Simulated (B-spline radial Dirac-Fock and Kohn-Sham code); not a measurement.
Level of theory: multi-electron Dirac-Fock with separately optimised hole states, Breit and Lamb-shift corrections added in first order; a radial finite-basis atomic code. Free neutral atoms.

Question: Order these X-ray lines by photon energy, lowest first.
A. Er Kβ3
B. Pb Kα2
C. Th Kα2
D. Lu Kβ3
E. Po Kβ3
F. Pa Kα2

Answer: A (55474.3 eV), D (61042.5 eV), B (72800.2 eV), E (89245.0 eV), C (89949.7 eV), F (92280.4 eV).

Values without a named source are computed, but for edge energies of neutral atoms, which are taken from tables.
